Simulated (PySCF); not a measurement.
# How the method moves the HOMO and LUMO of `[Cl][Zn-2]([Cl])([Cl])[Cl]`

ZnCl4 (charge -2 and singlet state).
Cartesian coordinates in Å at the PBE0-D3(BJ)/def2-SVP level; atoms count from 1:
```xyz
5
ZnCl4 angstrom
Cl    -1.872   -0.371   -1.340
Zn     0.019   -0.020   -0.019
Cl     0.041    2.194    0.719
Cl     1.954   -0.419   -1.256
Cl    -0.050   -1.488    1.799
```

Basis pcSseg-2 throughout (PySCF), one geometry. Whether so highly charged an anion holds all its electrons in the gas phase wasn't checked; a finite basis holds them in any case. No counter-ion or solvent screens the charge of this multiply charged ion. The geometry's basis has no diffuse functions.

**Question.** How do the orbital energies and the gap change with the method?

**Answer.** 
```json
{"method": "BLYP", "kind": "GGA", "HOMO (eV)": "1.89", "LUMO (eV)": "7.52", "gap (eV)": "5.63", "SCF cycles": "12"}
{"method": "OPBE", "kind": "GGA", "HOMO (eV)": "1.74", "LUMO (eV)": "7.94", "gap (eV)": "6.20", "SCF cycles": "12"}
{"method": "B97-D", "kind": "GGA", "HOMO (eV)": "1.72", "LUMO (eV)": "7.57", "gap (eV)": "5.85", "SCF cycles": "12"}
{"method": "PBE", "kind": "GGA", "HOMO (eV)": "1.72", "LUMO (eV)": "7.48", "gap (eV)": "5.76", "SCF cycles": "12"}
{"method": "KT3", "kind": "GGA", "HOMO (eV)": "1.66", "LUMO (eV)": "7.59", "gap (eV)": "5.94", "SCF cycles": "11"}
{"method": "KT2", "kind": "GGA", "HOMO (eV)": "1.61", "LUMO (eV)": "7.31", "gap (eV)": "5.70", "SCF cycles": "11"}
{"method": "BP86", "kind": "GGA", "HOMO (eV)": "1.59", "LUMO (eV)": "7.33", "gap (eV)": "5.74", "SCF cycles": "12"}
{"method": "LDA", "kind": "LDA", "HOMO (eV)": "1.55", "LUMO (eV)": "7.12", "gap (eV)": "5.57", "SCF cycles": "12"}
{"method": "B3LYP", "kind": "global hybrid", "HOMO (eV)": "0.60", "LUMO (eV)": "8.08", "gap (eV)": "7.48", "SCF cycles": "11"}
{"method": "B97-2", "kind": "global hybrid", "HOMO (eV)": "0.57", "LUMO (eV)": "8.39", "gap (eV)": "7.82", "SCF cycles": "11"}
{"method": "PBE0", "kind": "global hybrid", "HOMO (eV)": "0.30", "LUMO (eV)": "8.39", "gap (eV)": "8.09", "SCF cycles": "11"}
{"method": "mPW1PW91", "kind": "global hybrid", "HOMO (eV)": "0.28", "LUMO (eV)": "8.40", "gap (eV)": "8.11", "SCF cycles": "11"}
{"method": "BHandHLYP", "kind": "global hybrid", "HOMO (eV)": "-0.94", "LUMO (eV)": "9.27", "gap (eV)": "10.21", "SCF cycles": "11"}
{"method": "CAM-B3LYP", "kind": "range-separated hybrid", "HOMO (eV)": "-1.06", "LUMO (eV)": "9.31", "gap (eV)": "10.38", "SCF cycles": "11"}
{"method": "wB97X-D", "kind": "range-separated hybrid", "HOMO (eV)": "-1.61", "LUMO (eV)": "10.00", "gap (eV)": "11.62", "SCF cycles": "12"}
{"method": "LC-wPBE", "kind": "range-separated hybrid", "HOMO (eV)": "-2.49", "LUMO (eV)": "10.59", "gap (eV)": "13.08", "SCF cycles": "12"}
{"method": "HF", "kind": "Hartree–Fock", "HOMO (eV)": "-2.99", "LUMO (eV)": "11.68", "gap (eV)": "14.67", "SCF cycles": "10"}
```

The HOMO spans 4.88 eV, from BLYP down to HF, and the gap runs from 5.57 eV (LDA) to 14.67 eV (HF). Over the methods BLYP (0 %), OPBE (0 %), B97-D (0 %), PBE (0 %), KT3 (0 %), KT2 (0 %), BP86 (0 %), LDA (0 %), B3LYP (20 %), B97-2 (21 %), PBE0 (25 %), mPW1PW91 (25 %), BHandHLYP (50 %), HF (100 %), a straight line through the gap against the share of exact exchange rises by 0.89 eV for each 10 % (correlation coefficient 0.998). Where the HOMO energy of this anion is positive, the outermost electrons may be held by the finite basis alone.

Timing: 16 timed runs behind this (inputs of 5 atoms) took 20 to 74 s of wall time each (median 29 s), on one thread (processor not recorded). Among them: HF/pcSseg-2 NMR shielding, 20 s; B3LYP/pcSseg-2 NMR shielding, 27 s; OPBE/pcSseg-2 NMR shielding, 28 s; BP86/pcSseg-2 NMR shielding, 29 s; B97-2/pcSseg-2 NMR shielding, 39 s; LC-wPBE/pcSseg-2 NMR shielding, 74 s. Each time covers all that its run computed.
